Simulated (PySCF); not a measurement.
**Removing the step error of a finite difference**

System: AgCl, singlet, at a GFN2-xTB geometry (such geometries of metal compounds can be far from the true shape) (core potentials on Ag). Level: PySCF with PBE/def2-SVP, polarisability. Sums are taken with unrounded values, so a last digit can differ.

Second differences of the energy in a field along z gave a polarisability along z of 48.358 bohr³ at step 0.005 and 49.000 bohr³ at step 0.02 (atomic units).

### Question
Extrapolate to zero step.

### Answer
The leading error of a symmetric difference goes as h², so A(h) = A0 + c h². Then c = (49.000 - (48.358))/(0.02² - 0.005²) = 1710 (atomic units) and A0 = 48.358 - c × 0.005² = 48.315 bohr³. The analytic value from the same program and level is 48.317 bohr³: the smaller step missed it by 0.041, the extrapolation by -0.002.
